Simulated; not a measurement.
Values are calculated unless marked as measured or tabulated.
Dispersion coefficients C6 (hartree bohr^6) between ground-configuration atoms and ions, from the Casimir-Polder integral (3/pi) of alpha_A(iw) alpha_B(iw). Level of theory: scalar-relativistic Kohn-Sham, LB94 model potential, spin-polarised, spherical densities, finite nucleus; open shells are filled with parallel spins first (spin-orbit coupling, left out, can overturn this in heavy ions); Fermi nuclear charge, rms radius of each element as measured or else 0.836 A^(1/3) + 0.57 fm (a radial shooting solver on a logarithmic mesh with Libxc functionals). Response by self-consistent Sternheimer equations with the Hartree and adiabatic LDA kernel, the relativistic mass of each level held fixed and spin-orbit coupling left out. For heavy and open-shell atoms this level of theory can miss by tens of per cent.

| C6 | Ar3+ | Eu | Sm | Sr | Tb | Os | Sb3+ | Cs |
|---|---|---|---|---|---|---|---|---|
| Ar3+ | 9.904 |  |  |  |  |  |  |  |
| Eu | 98.19 | 1849 |  |  |  |  |  |  |
| Sm | 100.8 | 1909 | 1971 |  |  |  |  |  |
| Sr | 97.08 | 1916 | 1979 | 1992 |  |  |  |  |
| Tb | 92.80 | 1721 | 1776 | 1782 | 1602 |  |  |  |
| Os | 60.90 | 847.4 | 872.1 | 860.4 | 795.0 | 450.2 |  |  |
| Sb3+ | 20.40 | 225.6 | 231.7 | 224.9 | 212.7 | 132.9 | 42.96 |  |
| Cs | 113.3 | 2400 | 2483 | 2511 | 2222 | 1024 | 263.7 | 3313 |

Static polarisabilities (bohr^3): Ar3+ ([Ne] 3s2 3p3) 3.615, Eu ([Xe] 4f7 6s2) 131.7, Sm ([Xe] 4f6 6s2) 137.3, Sr ([Kr] 5s2) 142.4, Tb ([Xe] 4f9 6s2) 119.4, Os ([Xe] 4f14 5d6 6s2) 42.37, Sb3+ ([Kr] 4d10 5s2) 9.200, Cs ([Xe] 6s1) 237.0. The combination rule 2 Ca Cb / ((alpha_b/alpha_a) Ca + (alpha_a/alpha_b) Cb) gives 215.7 for Sr-Sb3+, against 224.9 from the integral.

Timing: 8 timed runs behind this took 0.51 to 2 s of wall time each (median 1.5 s), on one thread (processor not recorded).
